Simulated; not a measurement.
closo-1,2-C2B6 (C2H8B6). Charge 0, multiplicity 3. Geometry PBE-D4/def2-SVP, that of the neutral singlet; atoms count from 1.

```xyz
16

C    -1.050    0.888   -0.156
C    -1.276   -0.502    0.184
B     1.284   -0.407   -0.809
B     1.365   -0.032    0.777
B    -0.362   -0.249   -1.257
B    -0.233    0.347    1.264
B     0.513    1.161   -0.301
B     0.118   -1.265    0.293
H    -1.864    1.609   -0.285
H    -2.276   -0.923    0.335
H     2.143   -0.738   -1.589
H     2.303    0.001    1.536
H    -0.917   -0.417   -2.314
H    -0.680    0.681    2.333
H     0.850    2.286   -0.584
H     0.081   -2.440    0.573
```

At PBE0-D4/def2-TZVP a singlet of charge 0 lies 3.55 eV below the triplet at the same geometry.

Estimate the Mulliken populations from the PBE0/def2-TZVP orbitals of the program.


```csv
atom,charge (e),spin (α − β)
C1,-0.17,0.33
C2,-0.17,0.33
B3,-0.06,0.62
B4,-0.06,0.62
B5,0.02,0.06
B6,0.02,0.06
B7,-0.18,-0.01
B8,-0.18,-0.01
H9,0.18,-0.02
H10,0.18,-0.02
H11,0.08,-0.02
H12,0.08,-0.02
H13,0.09,0.03
H14,0.09,0.03
H15,0.06,0.00
H16,0.06,0.00
```
Mulliken values depend strongly on the basis.

Where does the spin sit?

Summed by element: C 0.67, B 1.34, H 0.00, of 2 unpaired in all. Largest on single atoms: B4 0.62, B3 0.62, C1 0.33.

And the Mayer bond orders between heavy atoms (over 0.3)?

C1–C2 0.91 (1.45 Å); C1–B5 0.56 (1.73 Å); C1–B6 0.56 (1.73 Å); C1–B7 0.71 (1.59 Å); C2–B5 0.56 (1.73 Å); C2–B6 0.56 (1.72 Å); C2–B8 0.71 (1.59 Å); B3–B4 0.62 (1.63 Å); B3–B5 0.63 (1.71 Å); B3–B7 0.64 (1.82 Å); B3–B8 0.64 (1.82 Å); B4–B6 0.63 (1.71 Å); B4–B7 0.64 (1.82 Å); B4–B8 0.64 (1.82 Å); B5–B7 0.45 (1.92 Å); B5–B8 0.45 (1.91 Å); B6–B7 0.45 (1.92 Å); B6–B8 0.45 (1.91 Å).
